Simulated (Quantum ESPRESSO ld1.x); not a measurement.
The numbers below are computed, except where a source is named.
At7+, configuration [Xe] 4f14 5d10 (the NIST ground configuration). Level of theory: Dirac Kohn-Sham, PBE, spin-unpolarised, spherical densities, point nucleus (ld1.x of Quantum ESPRESSO 7.5).

Spin-orbit splittings of the eigenvalues, e(l+1/2) - e(l-1/2), with zeta = 2 splitting/(2l+1) and mean radii in bohr:

shell,occ.,splitting (eV),zeta (eV),<r> j=l-1/2,<r> j=l+1/2
2p,6,2601,1734,0.05196,0.06126
3p,6,586.4,390.9,0.1559,0.1728
3d,10,123.3,49.30,0.1498,0.1548
4p,6,146.5,97.65,0.3632,0.3982
4d,10,27.31,10.93,0.3999,0.4108
4f,14,6.505,1.859,0.4145,0.4203
5p,6,30.14,20.09,0.8312,0.9133
5d,10,4.179,1.671,1.066,1.096

Time and hardware: the calculation behind this took 1.4 s on one thread (processor not recorded).
